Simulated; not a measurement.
Results of a calculation; reference values are marked as such.
Species: neutral meitnerium. Configuration: [Rn] 5f14 6d6 7s2 7p1 (a chosen configuration; the ground configuration is not known).

Code: a radial shooting solver on a logarithmic mesh with Libxc functionals. Model: scalar-relativistic Kohn-Sham, r2SCAN, spin-polarised, spherical densities, finite nucleus; open shells are filled with parallel spins first (spin-orbit coupling, left out, can overturn this in heavy ions); meta-GGA in the generalised Kohn-Sham scheme; Fermi nuclear charge, rms radius 6.02 fm (estimated from 0.836 A^(1/3) + 0.57 fm).

Energy parts (eV):
| part | energy |
|---|---|
| total | -1186274.23 |
| kinetic | 1534499.01 |
| electron-nucleus | -3129328.38 |
| Hartree | 426166.95 |
| exchange-correlation | -17611.81 |

Orbitals (lengths in bohr, moments of r in powers of bohr; <r^-3> diverges for s and p1/2; r(90%) holds 90 % of the orbital's charge):
orbital,occ.,eigenvalue (eV),<r^2>,<r^-3>,<r>,r(90%)
1s up,1,-178653.9,0.0001548,-,0.01033,0.0196
1s down,1,-178653.9,0.0001548,-,0.01033,0.0196
2s up,1,-35927.37,0.002258,-,0.04334,0.0685
2s down,1,-35927.19,0.002258,-,0.04334,0.0685
2p up,3,-27514.22,0.002286,101900,0.04306,0.0709
2p down,3,-27514.05,0.002286,101900,0.04306,0.0709
3s up,1,-9572.049,0.01463,-,0.1128,0.166
3s down,1,-9572.022,0.01463,-,0.1128,0.166
3p up,3,-7312.712,0.01720,26540,0.1216,0.182
3p down,3,-7312.679,0.01720,26540,0.1216,0.182
3d up,5,-5855.239,0.01465,2419,0.1120,0.173
3d down,5,-5855.133,0.01465,2419,0.1120,0.173
4s up,1,-2698.400,0.06549,-,0.2409,0.344
4s down,1,-2698.280,0.06549,-,0.2409,0.344
4p up,3,-1965.004,0.08152,7619,0.2679,0.386
4p down,3,-1964.925,0.08152,7618,0.2679,0.386
4d up,5,-1407.462,0.08803,652.8,0.2768,0.407
4d down,5,-1407.347,0.08802,652.8,0.2768,0.407
4f up,7,-878.6547,0.08043,152.5,0.2640,0.402
4f down,7,-878.5310,0.08043,152.5,0.2640,0.402
5s up,1,-679.7149,0.2577,-,0.4802,0.675
5s down,1,-679.3304,0.2578,-,0.4803,0.675
5p up,3,-439.7013,0.3412,2094,0.5516,0.780
5p down,3,-439.3956,0.3414,2092,0.5517,0.781
5d up,5,-239.3177,0.4430,157.4,0.6253,0.902
5d down,5,-239.0665,0.4428,157.3,0.6253,0.902
5f up,7,-54.9182,0.7074,25.25,0.7765,1.18
5f down,7,-54.3959,0.6971,25.44,0.7719,1.17
6s up,1,-118.1026,1.128,-,1.005,1.42
6s down,1,-116.9640,1.110,-,0.9978,1.41
6p up,3,-56.6400,1.791,379.9,1.264,1.81
6p down,3,-54.1393,1.749,395.4,1.248,1.79
6d up,5,-10.3284,4.121,15.18,1.881,2.86
6d down,1,-7.0843,4.369,15.07,1.924,2.97
7s up,1,-11.5817,7.383,-,2.556,3.73
7s down,1,-9.0022,8.051,-,2.667,3.91
7p up,1,-2.5228,19.46,28.12,4.093,6.24

The highest occupied level is 7p up at -2.523 eV. Spin moment in Bohr magnetons: 5. The spin density at the nucleus is 12.7 e/bohr^3 (1s -0.3, 2s -14.5, 3s 8.7, 4s 17.3, 5s 0.2, 6s -207.3, 7s 208.5). The density falls to 0.001 e/bohr^3 at r = 4.82 bohr.

The run behind this needed 0.47 s (wall time) on one thread (processor not recorded).
